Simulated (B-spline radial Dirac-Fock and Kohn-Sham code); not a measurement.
Np¹²⁺: scattering cross sections and density moments

System: neptunium as Np¹²⁺ in the configuration [Xe] 4f14 5d10 6s2 6p1.

Model: configuration-average Dirac-Fock orbitals. Program: an atomic code on a B-spline grid.

```
Sum of ⟨r⟩                          : 31.96 bohr
Sum of ⟨r²⟩                         : 23.03 bohr²
Sum of ⟨1/r⟩                        : 794.98 per bohr
Langevin diamagnetic susceptibility : -18.2 × 10⁻⁶ cm³/mol
Lamb shielding (α²/3)Σ⟨1/r⟩         : 14110 ppm
```

Coherent scattering is the Thomson cross section weighted by f₀², without anomalous dispersion; incoherent scattering is Klein-Nishina weighted by S. The Lamb formula is the non-relativistic shielding expression. Electron correlation is left out.

| hν (keV) | coherent (b) | incoherent (b) | incoherent per electron (b) |
| --- | --- | --- | --- |
| 2 | 4142 | 1.285 | 0.0159 |
| 8.0478 | 2544 | 8.936 | 0.110 |
| 10 | 2156 | 11.13 | 0.137 |
| 20 | 1073 | 19.45 | 0.240 |
| 50 | 309.3 | 29.45 | 0.364 |
| 100 | 101.8 | 32.12 | 0.397 |
| 200 | 30.56 | 29.77 | 0.368 |
| 1000 | 1.507 | 16.87 | 0.208 |

Incoherent scattering overtakes coherent scattering between 200 and 1000 keV.

Values without a named source are computed, but for edge energies of neutral atoms, which are taken from tables.
